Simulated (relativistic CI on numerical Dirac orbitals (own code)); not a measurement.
Calculated at this level of theory: Dirac-Coulomb-Breit CI, orbitals from a KLI potential per configuration, a model potential for QED, unscaled Slater integrals (own radial code, finite nucleus).

The strongest absorption lines from the ground level of an ion, among the configurations computed and to levels below about 602 eV (vacuum wavelength in nm, gf): 2.2835 (0.017), 2.6165 (0.35), 2.7255 (6.6), 2.8451 (1.5), 3.0978 (2.1e-05), 3.5762 (6.3e-06), 3.5935 (1.3e-05), 3.6494 (6.4e-06).

Which ion is it?
A. Lr XLIV
B. Rg LIV
C. Lr XLVI
D. Lr XLVIII

C. Lr XLVI has 58 electrons and the ground level 4s2 4p6 4d10 4f12 3H_6; the strongest line goes to 4s2 4p6 4d9 4f13 3G°_5. The pattern of lines fixes the number of electrons, and along that sequence the line energies rise steadily with the charge (about as its square where n changes within one kind of shell, about linearly where n is kept but much faster in heavy ions where fine structure, which grows about as Z⁴, sets the gap, and irregularly where shells cross), which fixes Z. Configurations outside the model, such as inner-shell arrays, can give stronger lines. At this charge energies of transitions that change n are usually good to better than 1 %, and those within a shell (Δn = 0) to a few per cent.

LS names give the leading component of a level, which can be under half, so a name can repeat, a term be missing and a line seem to break the LS rules.

Run time: the calculation behind this took 1.9 s (wall time) on one thread (processor not recorded).
